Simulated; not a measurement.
Kinetic energies: the exact non-interacting value of the Kohn-Sham orbitals and orbital-free approximations, in hartree. Species: Am+ [Rn] 5f7 7s1; Gd3+ [Xe] 4f7; Ga+ [Ar] 3d10 4s2; Cr23+ 1s1; K4+ [Ne] 3s2 3p3. Calculated with a radial shooting solver on a logarithmic mesh with Libxc functionals: non-relativistic Kohn-Sham, PBE, spin-polarised, spherical densities, point nucleus. Every spin shell is full or empty, so the densities are truly spherical. Functionals are evaluated on that one density, not self-consistently.

functional          Am+     Gd3+      Ga+    Cr23+      K4+
exact           27694.8  10819.0  1923.07  287.843  593.953
Thomas-Fermi      26490    10279   1802.7   264.12   552.13
von Weizsacker   9252.6   4143.9   938.67   287.84   346.31
TF + vW           35742    14423   2741.4   551.96   898.44
TF + vW/9         27518    10740   1907.0   296.10   590.61
TF + vW/5         28340    11108   1990.5   321.68   621.39
LC94              27707    10818   1921.7   294.61   594.81
APBEK             27712    10822   1923.4   294.15   595.51
revAPBEK          27746    10839   1927.9   296.72   597.49
Perdew 92         27520    10740   1907.2   296.16   590.68
Thakkar           27470    10740   1912.9   295.16   593.24
Pearson           27480    10719   1899.2   281.43   585.35
LKT               31830    12699   2366.7   468.51   766.75
PG1               30913    12289   2274.2   447.48   733.42
DePristo-Kress    27643    10797   1920.0   296.67   594.32
Ernzerhof         27570    10766   1914.3   307.52   594.09

Time and hardware: 5 timed runs behind this needed 0.07 to 0.47 s of wall time each (median 0.26 s), on one thread (processor not recorded).
